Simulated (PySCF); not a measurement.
## How the method moves the HOMO and LUMO of CH7B2P

Compound: CH7B2P.
Z-matrix (Å and degrees, PBE0-D3(BJ)/def2-SVP geometry), rows numbered from 1:
```
B 
C   1  1.5542
B   2  1.5668  1  105.00
P   3  1.8805  2  123.07  1   103.00
H   1  1.2102  2  121.08  3  -108.93
H   1  1.2101  2  120.26  3    68.83
H   2  1.0981  1  114.68  3   126.07
H   2  1.1078  1  106.79  3  -109.26
H   3  1.2109  2  120.08  1   -66.51
H   4  1.4197  3  103.03  2   145.70
H   4  1.4210  3  103.94  2    42.31
```

The species is `BCBP` (CH7B2P).

Basis pcSseg-2 throughout (PySCF), one geometry. One conformer (not necessarily the lowest) at the PBE0-D3(BJ)/def2-SVP geometry, without solvent, vibrations or thermal averaging.

Q: How do the orbital energies, the gap and the dipole change with the method?

A: 
```tsv
method	kind	HOMO (eV)	LUMO (eV)	gap (eV)	μ (D)	SCF cycles
BLYP	GGA	-6.20	-2.81	3.39	1.43	14
B97-D	GGA	-6.29	-2.78	3.50	1.46	14
OPBE	GGA	-6.33	-2.82	3.52	1.53	14
PBE	GGA	-6.36	-2.98	3.38	1.50	14
KT3	GGA	-6.39	-2.89	3.50	1.43	14
KT2	GGA	-6.39	-2.99	3.41	1.46	14
BP86	GGA	-6.45	-3.04	3.41	1.49	15
LDA	LDA	-6.48	-3.21	3.27	1.56	14
B97-2	global hybrid	-7.14	-2.04	5.10	1.46	12
B3LYP	global hybrid	-7.17	-2.25	4.93	1.42	12
PBE0	global hybrid	-7.38	-2.06	5.32	1.47	12
mPW1PW91	global hybrid	-7.40	-2.05	5.35	1.45	12
BHandHLYP	global hybrid	-8.29	-1.03	7.25	1.41	11
CAM-B3LYP	range-separated hybrid	-8.63	-0.97	7.66	1.44	12
wB97X-D	range-separated hybrid	-9.18	-0.23	8.96	1.47	13
HF	Hartree–Fock	-9.73	1.36	11.09	1.50	11
LC-wPBE	range-separated hybrid	-9.95	0.15	10.10	1.51	12
```

The HOMO spans 3.75 eV, from BLYP down to LC-wPBE, and the gap runs from 3.27 eV (LDA) to 11.09 eV (HF). Over the methods BLYP (0 %), B97-D (0 %), OPBE (0 %), PBE (0 %), KT3 (0 %), KT2 (0 %), BP86 (0 %), LDA (0 %), B97-2 (21 %), B3LYP (20 %), PBE0 (25 %), mPW1PW91 (25 %), BHandHLYP (50 %), HF (100 %), a straight line through the gap against the share of exact exchange rises by 0.77 eV for each 10 % (correlation coefficient 1.000). The dipole ranges from 1.41 D (BHandHLYP) to 1.56 D (LDA). This basis has no diffuse functions.

Time and hardware: 17 timed runs behind this (inputs of 11 atoms) took 13 to 38 s of wall time each (median 30 s), on one thread of Arm Neoverse V1. Of these: HF/pcSseg-2 NMR shielding, 13 s; mPW1PW91/pcSseg-2 NMR shielding, 23 s; LDA/pcSseg-2 NMR shielding, 27 s; OPBE/pcSseg-2 NMR shielding, 32 s; KT2/pcSseg-2 NMR shielding, 32 s; LC-wPBE/pcSseg-2 NMR shielding, 38 s. Each time covers all that its run computed. The hosts were shared, so the times are rough.
